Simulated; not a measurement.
Species: the tellurium ion Te2+. Configuration: [Kr] 4d10 5s2 5p1.5 4f0.5 (fractional occupations, a model configuration). Method: scalar-relativistic Kohn-Sham, PBE, spin-polarised, spherical densities, finite nucleus; open shells are filled with parallel spins first (spin-orbit coupling, left out, can overturn this in heavy ions); Fermi nuclear charge, rms radius 4.7423 fm; computed with a radial shooting solver on a logarithmic mesh with Libxc functionals.

Unscreened Slater integrals over Kohn-Sham orbitals (hartree). They are taken over the spin-up orbitals.

integral,value
"F0(4f,4f)",0.19557
"F2(4f,4f)",0.091028
"F4(4f,4f)",0.057163
"F6(4f,4f)",0.041194
"F0(4f,5p)",0.24994
"F2(4f,5p)",0.096882
"G2(4f,5p)",0.073328
"G4(4f,5p)",0.048690
"F0(4f,5s)",0.25770
"G3(4f,5s)",0.048654
"F0(4f,4d)",0.27619
"F2(4f,4d)",0.046626
"F4(4f,4d)",0.020732
"G1(4f,4d)",0.034443
"G3(4f,4d)",0.019797
"G5(4f,4d)",0.013532
"F0(5p,5p)",0.39092
"F2(5p,5p)",0.21259
"F0(5p,5s)",0.41974
"G1(5p,5s)",0.27970
"F0(5p,4d)",0.48679
"F2(5p,4d)",0.13708
"G1(5p,4d)",0.044751
"G3(5p,4d)",0.041001
"F0(5s,5s)",0.45860
"F0(5s,4d)",0.55863
"G2(5s,4d)",0.072360
"F0(4d,4d)",0.93279
"F2(4d,4d)",0.47099
"F4(4d,4d)",0.31171

Derived for the open shells (J is the average intra-shell exchange parameter used in DFT+U). 5p: J = F2/5 = 0.04252 hartree. 4f: F4/F2 = 0.628, F6/F2 = 0.453, J = (286 F2 + 195 F4 + 250 F6)/6435 = 0.007378 hartree.

The run behind this took 0.26 s of wall time on one thread (processor not recorded).
